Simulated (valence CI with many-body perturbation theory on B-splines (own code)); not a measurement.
# No79+: calculated level list

Method: relativistic CI+MBPT: five valence electrons over a frozen Dirac-Fock core [Ar], a basis of 7 s, 7 p, 8 d, 6 f, 4 g, 1 h functions for each j, with the one-electron correlation potential Σ1, the two-electron term Σ2, the three-electron term Σ3, Breit, model QED; selected CI, second order for the rest, scaled by the run's own slope (own B-spline code, finite nucleus).

The last digits are not significant, and no measured levels were compared; by estimate large intervals hold to a few tenths of a per cent, small ones and those within an open d or f shell to about a per cent. Excitations out of the core, of the other parity, are not computed and may begin above about 388 eV (a cautious bound); beyond it only levels of the ground parity were kept, without lifetimes. Only levels of the ground parity were solved; by the run's estimate the other parity begins above the list, which can be wrong where configurations are misplaced.

Levels 1 to 27 of 27, with energies above the lowest level, (3d3/2^4 3d5/2) J=5/2. "Leading %" is the weight of the configuration and term that name the level; weights of strongly mixed levels are sums over their largest components and can fall short. In the jj column 3d3/2^4 stands for four electrons in 3d with j = 3/2.

```csv
No.,Configuration,Term,J,E (eV),Leading %,Second component,Leading jj
1,3d⁵,²D,5/2,0.00,29,21 % 3d⁵ ⁴P,3d3/2^4 3d5/2 (100 %)
2,3d⁵,⁶S,5/2,303.81,27,26 % 3d⁵ ⁴P,3d3/2^3 3d5/2^2 (100 %)
3,3d⁵,²H,11/2,318.02,48,26 % 3d⁵ ⁴G,3d3/2^3 3d5/2^2 (100 %)
4,3d⁵,⁴G,7/2,318.77,29,27 % 3d⁵ ²F,3d3/2^3 3d5/2^2 (100 %)
5,3d⁵,⁴D,3/2,323.64,36,25 % 3d⁵ ⁴P,3d3/2^3 3d5/2^2 (100 %)
6,3d⁵,²G,9/2,329.00,39,23 % 3d⁵ ⁴F,3d3/2^3 3d5/2^2 (100 %)
7,3d⁵,²D,5/2,336.57,43,22 % 3d⁵ ²F,3d3/2^3 3d5/2^2 (100 %)
8,3d⁵,²F,7/2,342.34,39,38 % 3d⁵ ²G,3d3/2^3 3d5/2^2 (100 %)
9,3d⁵,²S,1/2,346.65,38,29 % 3d⁵ ⁴P,3d3/2^3 3d5/2^2 (99 %)
10,3d⁵,²D,3/2,374.38,68,14 % 3d⁵ ⁴F,3d3/2^3 3d5/2^2 (99 %)
11,3d⁵,⁶S,5/2,621.41,41,26 % 3d⁵ ⁴G,3d3/2^2 3d5/2^3 (99 %)
12,3d⁵,⁴G,11/2,632.06,52,48 % 3d⁵ ²I,3d3/2^2 3d5/2^3 (100 %)
13,3d⁵,⁴D,7/2,634.23,52,43 % 3d⁵ ⁴G,3d3/2^2 3d5/2^3 (100 %)
14,3d⁵,⁴G,9/2,636.07,66,34 % 3d⁵ ²G,3d3/2^2 3d5/2^3 (100 %)
15,3d⁵,²I,13/2,637.36,100,,3d3/2^2 3d5/2^3 (100 %)
16,3d⁵,⁴D,1/2,647.63,80,20 % 3d⁵ ²S,3d3/2^2 3d5/2^3 (100 %)
17,3d⁵,²F,5/2,648.86,43,34 % 3d⁵ ⁴D,3d3/2^2 3d5/2^3 (100 %)
18,3d⁵,⁴P,3/2,648.86,54,36 % 3d⁵ ⁴F,3d3/2^2 3d5/2^3 (100 %)
19,3d⁵,²H,9/2,655.65,54,46 % 3d⁵ ⁴F,3d3/2^2 3d5/2^3 (100 %)
20,3d⁵,²G,7/2,658.93,61,36 % 3d⁵ ²F,3d3/2^2 3d5/2^3 (100 %)
21,3d⁵,²D,3/2,663.01,81,19 % 3d⁵ ⁴D,3d3/2^2 3d5/2^3 (99 %)
22,3d⁵,⁴F,5/2,664.97,66,27 % 3d⁵ ²D,3d3/2^2 3d5/2^3 (100 %)
23,3d⁵,²G,7/2,673.22,50,30 % 3d⁵ ²F,3d3/2^2 3d5/2^3 (100 %)
24,3d⁵,⁴P,1/2,674.83,52,46 % 3d⁵ ²P,3d3/2^2 3d5/2^3 (98 %)
25,3d⁵,²G,9/2,686.72,82,10 % 3d⁵ ⁴F,3d3/2^2 3d5/2^3 (100 %)
26,3d⁵,²P,3/2,711.76,74,23 % 3d⁵ ²D,3d3/2^2 3d5/2^3 (100 %)
27,3d⁵,²D,5/2,719.29,84,9 % 3d⁵ ²F,3d3/2^2 3d5/2^3 (100 %)
```

The ionisation energy to 3d⁴ ³P0 of the next ion comes out as 10662 eV (NIST: 10660 ± 140 eV (theoretical)). All 27 levels together are meant to be complete up to 388.40 eV.

Cost: the run behind this needed 38 s of wall time on one thread of Intel Xeon at 2.3 GHz. The host was shared, so the time is rough.
